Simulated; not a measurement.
# Nudged elastic band run: AlF3H5N

Input:

```yaml
crystal:
  periodic: [false, false, false]
  atoms:
    - { symbol: Al, position_ang: [-0.443238, -0.741329, 0.793699] }
    - { symbol: H, position_ang: [1.14103, -0.991816, 0.926525] }
    - { symbol: F, position_ang: [-1.30386, -2.036443, 0.173922] }
    - { symbol: F, position_ang: [-1.129851, 0.122886, 2.052007] }
    - { symbol: H, position_ang: [0.379846, 0.880133, -0.947742] }
    - { symbol: "N", position_ang: [-0.578658, 0.585451, -0.697281] }
    - { symbol: H, position_ang: [1.907697, -0.055876, 0.129015] }
    - { symbol: F, position_ang: [2.16596, 0.628651, -0.493272] }
    - { symbol: H, position_ang: [-1.03155, 0.195697, -1.527338] }
    - { symbol: H, position_ang: [-1.107478, 1.412646, -0.409436] }
basis:
  gaussian: { orbitals: def2-SVP }
hamiltonian:
  xc: r2scan
  dispersion: d4
neb:
  order_check: false
  images: 5
  f_tol: 0.03
  max_iterations: 60
  final_atoms:
    - { symbol: Al, position_ang: [-0.655197, -0.56883382, 0.63014372] }
    - { symbol: H, position_ang: [1.2315415, -0.96642803, 1.0615798] }
    - { symbol: F, position_ang: [-0.91384622, -2.16240567, 0.25194574] }
    - { symbol: F, position_ang: [-0.91811567, -0.01872145, 2.17194127] }
    - { symbol: H, position_ang: [0.86402571, 0.84227457, -0.92192553] }
    - { symbol: "N", position_ang: [-0.70751669, 0.64151458, -0.72113022] }
    - { symbol: H, position_ang: [1.42610108, -0.44996234, 0.50415786] }
    - { symbol: F, position_ang: [1.84256778, 0.77915899, -0.83380617] }
    - { symbol: H, position_ang: [-1.07916203, 0.33752072, -1.62140969] }
    - { symbol: H, position_ang: [-1.09050047, 1.56588246, -0.52139777] }
  initial_path:
    images:
      - { positions_ang: [[-0.443238, -0.741329, 0.793699], [1.14103, -0.991816, 0.926525], [-1.30386, -2.036443, 0.173922], [-1.129851, 0.122886, 2.052007], [0.379846, 0.880133, -0.947742], [-0.578658, 0.585451, -0.697281], [1.907697, -0.055876, 0.129015], [2.16596, 0.628651, -0.493272], [-1.03155, 0.195697, -1.527338], [-1.107478, 1.412646, -0.409436]] }
      - { positions_ang: [[-0.50717175, -0.76026206, 0.81329248], [1.21511052, -0.96580562, 0.90072331], [-1.28507528, -2.10534234, 0.24106741], [-1.09186947, 0.07822103, 2.11512751], [0.47936081, 0.87121864, -0.90917588], [-0.60165232, 0.6194505, -0.73794028], [1.83426291, -0.10650792, 0.16852558], [2.05757633, 0.64500342, -0.51541705], [-1.00350569, 0.25493605, -1.59531235], [-1.09713806, 1.46908829, -0.48079174]] }
      - { positions_ang: [[-0.57110549, -0.77919511, 0.83288596], [1.28919105, -0.93979523, 0.87492162], [-1.26629057, -2.17424168, 0.30821283], [-1.05388795, 0.03355605, 2.17824802], [0.57887562, 0.86230427, -0.87060976], [-0.62464664, 0.65345, -0.77859955], [1.76082882, -0.15713983, 0.20803617], [1.94919265, 0.66135585, -0.5375621], [-0.97546137, 0.31417511, -1.66328671], [-1.08679812, 1.52553058, -0.55214748]] }
      - { positions_ang: [[-0.63503924, -0.79812817, 0.85247943], [1.36327157, -0.91378485, 0.84911994], [-1.24750585, -2.24314102, 0.37535824], [-1.01590642, -0.01110892, 2.24136854], [0.67839043, 0.85338991, -0.83204364], [-0.64764096, 0.6874495, -0.81925883], [1.68739473, -0.20777175, 0.24754675], [1.84080898, 0.67770827, -0.55970715], [-0.94741706, 0.37341416, -1.73126106], [-1.07645818, 1.58197287, -0.62350322]] }
      - { positions_ang: [[-0.6417585, -0.72169672, 0.77836753], [1.31936155, -0.93133258, 0.91993989], [-1.13628597, -2.21622924, 0.33422074], [-0.9833095, -0.01364643, 2.21822611], [0.74026885, 0.84968479, -0.86200427], [-0.66759954, 0.67213786, -0.78654929], [1.60029685, -0.28850195, 0.33308379], [1.84139525, 0.71152518, -0.65107349], [-0.99133205, 0.36144968, -1.69464394], [-1.08113894, 1.5766094, -0.58946807]] }
      - { positions_ang: [[-0.64847775, -0.64526527, 0.70425562], [1.27545153, -0.9488803, 0.99075985], [-1.0250661, -2.18931746, 0.29308324], [-0.95071259, -0.01618394, 2.19508369], [0.80214728, 0.84597968, -0.8919649], [-0.68755811, 0.65682622, -0.75383976], [1.51319896, -0.36923214, 0.41862083], [1.84198152, 0.74534208, -0.74243983], [-1.03524704, 0.3494852, -1.65802682], [-1.08581971, 1.57124593, -0.55543292]] }
      - { positions_ang: [[-0.655197, -0.56883382, 0.63014372], [1.2315415, -0.96642803, 1.0615798], [-0.91384622, -2.16240567, 0.25194574], [-0.91811567, -0.01872145, 2.17194127], [0.86402571, 0.84227457, -0.92192553], [-0.70751669, 0.64151458, -0.72113022], [1.42610108, -0.44996234, 0.50415786], [1.84256778, 0.77915899, -0.83380617], [-1.07916203, 0.33752072, -1.62140969], [-1.09050047, 1.56588246, -0.52139777]] }
```

Launched with:

```bash
$ dft run input.yaml --threads 2 --pin off --max-ram 3072MiB --backend cpu --events-out ev --progress --plain --runs-dir out
```

Output, in part (warnings, iteration lines, the closing report on the highest movable image, with atoms numbered from 0):

```
NEB end point (image 0): max|allowed force component| = 2.010e-2 eV/Å (the criterion of neb.relax_end_points is 1.000e-2)
NEB end point (image 6): max|allowed force component| = 2.276e-2 eV/Å (the criterion of neb.relax_end_points is 1.000e-2)
NEB iter   1: max|band force component| = 2.870e0 eV/Å  barrier→ = 1.6368 eV  barrier← = 0.9033 eV  Δτ_max = 0.2000 Å  (186 SCF iters)
NEB iter   2: max|band force component| = 2.009e0 eV/Å  barrier→ = 0.9227 eV  barrier← = 0.1892 eV  Δτ_max = 0.1926 Å  (148 SCF iters)
NEB iter   3: max|band force component| = 1.491e0 eV/Å  barrier→ = 0.7926 eV  barrier← = 0.0591 eV  Δτ_max = 0.0955 Å  (151 SCF iters)
NEB iter   4: max|band force component| = 5.315e-1 eV/Å  barrier→ = 0.7898 eV  barrier← = 0.0563 eV  Δτ_max = 0.0503 Å  (142 SCF iters)
NEB iter   5: max|band force component| = 2.561e-1 eV/Å  barrier→ = 0.7879 eV  barrier← = 0.0543 eV  CI = image 4  Δτ_max = 0.0675 Å  (145 SCF iters)
NEB iter   6: max|band force component| = 2.952e-1 eV/Å  barrier→ = 0.7884 eV  barrier← = 0.0549 eV  CI = image 4  Δτ_max = 0.0297 Å  (146 SCF iters)
NEB iter   7: max|band force component| = 5.192e-2 eV/Å  barrier→ = 0.7884 eV  barrier← = 0.0548 eV  CI = image 4  Δτ_max = 0.0063 Å  (151 SCF iters)
NEB iter   8: max|band force component| = 1.898e-2 eV/Å  barrier→ = 0.7883 eV  barrier← = 0.0548 eV  CI = image 4  Δτ_max = 0.0000 Å  (257 SCF iters)
Total energy: -16309.13563672 eV, -599.3496799202 hartree
Atom 0 at    -0.559734    -0.604200     0.671549 Å, force     0.011809     0.009428    -0.005007 eV/Å
Atom 1 at     1.206579    -0.927789     0.888413 Å, force    -0.004770    -0.005136     0.001729 eV/Å
Atom 2 at    -1.027232    -2.142004     0.253922 Å, force    -0.005754    -0.005045     0.006028 eV/Å
Atom 3 at    -0.929560     0.060915     2.146811 Å, force    -0.005317    -0.006616     0.005448 eV/Å
Atom 4 at     0.714276     0.804319    -0.820304 Å, force    -0.007182     0.001957    -0.002520 eV/Å
Atom 5 at    -0.608921     0.625411    -0.727313 Å, force    -0.006925    -0.007658    -0.001229 eV/Å
Atom 6 at     1.464215    -0.326549     0.341998 Å, force     0.004390     0.009565    -0.005999 eV/Å
Atom 7 at     1.799623     0.710684    -0.626208 Å, force     0.004387    -0.001761     0.003596 eV/Å
Atom 8 at    -0.990583     0.286044    -1.612094 Å, force     0.003048     0.002164    -0.001685 eV/Å
Atom 9 at    -1.068764     1.513168    -0.516675 Å, force     0.006315     0.003102    -0.000361 eV/Å
Dipole moment:    -0.256726     0.286023    -0.408200 e Å
```

The forces met the threshold. A vibrational analysis at the climbing image gives one clearly imaginary mode, 585i cm⁻¹, and a faint second one (12i cm⁻¹) that may be numerical noise or a soft torsion: probably a first-order saddle point. The orbitals stay closed-shell, which can raise the energy where a bond breaks towards radicals; this wasn't checked here.

Final band (atoms are numbered from 1 in the order of the input):

```
image  path coordinate (Å)  energy (eV)  H5–N6 (Å)  H7–F8 (Å)  H2–H7 (Å)
    0                 0.00         0.00       1.03       0.96       1.45
    1                 0.26         0.04       1.04       0.98       1.31
    2                 0.52         0.20       1.06       1.03       1.17
    3                 0.78         0.60       1.16       1.21       0.99
    4                 1.04         0.79       1.34       1.46       0.85
    5                 1.30         0.75       1.52       1.70       0.80
    6                 1.56         0.73       1.60       1.86       0.78
```

Run time: 58 s on 2 threads of Intel(R) Xeon(R) 6975P-C (Granite Rapids) (shared host), peak memory 0.18 GiB.
